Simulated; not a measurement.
`BC1(C)C=N1` + `N=C(F)S` → `B/N=C(/F)S` + `CC1C=N1` at 298.15 K and 1 bar (ligand exchange at a B–C bond).

Gas-phase electronic energies from the program, PBE0-D4/def2-TZVP geometries. CCSD(T)/CBS adds triple-zeta CCSD(T) − MP2 to the extrapolated MP2 energy (def2 sets, frozen cores). Each species was taken in one conformer, which may not be the lowest.

| species | CCSD(T)/CBS energy (Eh) | H − E (kJ/mol) | S (J/(mol·K)) |
| --- | --- | --- | --- |
| `BC1(C)C=N1` | -197.16328 | 237.2 | 315.7 |
| `N=C(F)S` | -591.49692 | 101.0 | 286.6 |
| `B/N=C(/F)S` | -616.91068 | 134.2 | 327.0 |
| `CC1C=N1` | -171.78490 | 206.6 | 279.3 |

H − E and S are ideal-gas, rigid-rotor, harmonic terms from PBE0-D4/def2-TZVP, for one conformer and one mirror image of each species. 1 Eh = 2625.50 kJ/mol, R = 8.31446 J/(mol·K).

Task: By hand: ΔE, ΔH, ΔS and ΔG.

Result: ΔE = (-616.91068) + (-171.78490) − (-197.16328) − (-591.49692) = -0.03538 Eh = -92.9 kJ/mol. Δ(H − E) = 134.2 + 206.6 − 237.2 − 101.0 = 2.6, so ΔH = -90.3 kJ/mol. ΔS = 327.0 + 279.3 − 315.7 − 286.6 = 4.0 J/(mol·K). ΔG = -90.3 − 298.15 × (4.0)/1000 = -91.5 kJ/mol.

Task: By hand: the equilibrium constant, and the temperature at which ΔG would vanish if ΔH and ΔS stayed fixed.

Result: log₁₀ K = −ΔG/(RT ln 10) = 16.0. ΔH and −TΔS have one sign here, so there is no such temperature. One of them is within its doubt of zero, so this could turn.

The number of gas molecules stays the same, so ΔS is small and ΔH decides. A doubt of 5 kJ/mol in ΔE shifts log₁₀ K by 0.9 here. Other conformers and mirror images would add mixing entropy, several J/(mol·K) or more a flexible species. These are equilibria of isolated gas molecules and say nothing of rates. Largest T1 diagnostic: 0.015 (customary marks: 0.02 for closed shells, 0.045 for open ones).

Wall-clock times of runs on species here (6 to 11 atoms): PBE0-D4/def2-TZVP relaxation (4 runs), 11 to 57 s each; PBE0-D4/def2-TZVP vibrational analysis (4 runs), 33 s to 3.2 min each. They ran on 2 threads of Arm Neoverse V1 or Arm Neoverse V2 (where recorded). Some hosts were shared, so the times are rough. The program was a development build.
